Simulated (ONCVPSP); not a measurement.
Pseudopotentials across the periodic table

Generated with ld1.x 7.5 (TM, RRKJ, ultrasoft, PAW), atompaw 4.2 or ONCVPSP 4.0.1. The cutoff is in Ry: for ld1.x and atompaw files where the sum of valence levels is converged to 10 mRy in a Bessel basis, for ONCV files where the hardest occupied wave has 1 mHa per electron of residual kinetic energy. The error is the largest all-electron minus pseudo excitation energy over each file’s own test configurations (ionisations up to +4, promotions, holes and added fractions of an electron), all of which were solved. The labels leave out finer settings (local radius, basis sizes, second energies), which also bear on the numbers. Spin-polarised tests are not counted. The rows are a selection from randomly drawn settings: files with unsolved tests, undetermined cutoffs or missed reference levels are left out.

A true bound ghost makes a file unfit for plane-wave use even where its test errors are small: the radial tests pick states by their node count and pass the ghost by.

| element | potential | cutoff (Ry) | largest error (meV) | bound ghosts |
| --- | --- | --- | --- | --- |
| Al | ONCV, PBEsol, scalar-relativistic, rc 2.05/2.10/1.74 (spd), local smoothed, core correction no, reference 3s2 3p1, qcut 2.4/4.6/5.2, projectors 1/3/3 | 37 | +21 | p |
| P | ONCV, PBE, scalar-relativistic, rc 0.75/0.95/0.80 (spd), local smoothed, core correction yes, reference 2s2 2p6 3s2 3p2, qcut 18.9/13.3/13.2, projectors 2/2/2 | 205 | +7.1 | none |
| Br | ONCV, LDA (Perdew-Wang 92), scalar-relativistic, rc 1.45/1.45/1.35 (spd), local smoothed, core correction yes, reference 4s1.75 4p5.25, qcut 3.5/5.9/6.5, projectors 2/1/2 | 118 | +20 | d |
| Nb | ONCV, Wu-Cohen, scalar-relativistic, rc 1.80/1.40/2.25 (spd), local smoothed, core correction yes, reference 4s2 4p6 4d4.5 5s0.5, qcut 7/7/6.9, projectors 2/2/2 | 44 | +0.9 | none |
| Pu | ONCV, PBE, scalar-relativistic, rc 2.35/1.70/2.05/1.90 (spdf), local smoothed, core correction yes, reference 5f6 6s2 6p6 7s1, qcut 6.6/4.3/5.3/10.1, projectors 2/2/3/1 | 81 | +33 | s, p |

Q: Fill in the row for Os: ONCV, PBE, scalar-relativistic, rc 1.95/1.45/2.00 (spd), local smoothed, core correction yes, reference 5s2 5p6 5d6 6s2, qcut 5.6/8.1/7.5, projectors 2/2/2.

A: cutoff 52 Ry, largest error -21 meV, bound ghosts: none.

Q: Fill in the row for Cd: ONCV, BLYP, scalar-relativistic, rc 1.75/0.95/1.50/1.75 (spdf), local smoothed, core correction no, reference 4s2 4p6 4d10 5s2, qcut 7/6.9/10.6/5.5, projectors 2/2/2/3.

A: cutoff 404 Ry, largest error -12 meV, bound ghosts: s, f.

Run times: 7 timed runs behind this needed 2.7 to 9.5 s of wall time each (median 5.2 s), on one thread of AMD EPYC 7R43 (where recorded). Launch command of the longest: `oncvpsp.x < Os.dat > Os.out`. Some machines were shared, so the times are rough.
